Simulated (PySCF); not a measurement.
**Radial density of Th⁷⁰⁺ (thorium, charge +70)**

UHF, [Ar] 3d2, high-spin 3F determinant. Calculation: PySCF 2.14, in an uncontracted even-tempered set (16 s from 23 bohr⁻², ratio 2.5; 10 p from 30 bohr⁻², ratio 2.5; 7 d from 30 bohr⁻², ratio 2.5; 4 f from 100 bohr⁻², ratio 2.7; 3 g from 150 bohr⁻², ratio 2.7); the non-relativistic Hamiltonian (point nucleus).

| r (bohr) | 4πr²ρ (e/bohr) | 4πr²(ρα − ρβ) |
| --- | --- | --- |
| 0.000277 | 0.4807 | 0.0000 |
| 0.000466 | 1.314 | 0.0000 |
| 0.000783 | 3.512 | 0.0000 |
| 0.00132 | 9.027 | -0.0001 |
| 0.00222 | 21.73 | -0.0002 |
| 0.00373 | 46.88 | -0.0004 |
| 0.00627 | 84.36 | -0.0007 |
| 0.0105 | 114.0 | 0.0018 |
| 0.0177 | 110.0 | 0.0436 |
| 0.0298 | 118.2 | 0.5171 |
| 0.0502 | 149.2 | 3.7765 |
| 0.0844 | 81.96 | 13.2697 |
| 0.142 | 82.62 | 14.1509 |
| 0.239 | 19.87 | 2.0290 |
| 0.402 | 0.2005 | 0.0183 |

A non-relativistic calculation at this Z misses sizeable relativistic shifts. Spin-orbit coupling is strong in this species (close to jj coupling), so the high-spin LS determinant is a model state, not a physical level.
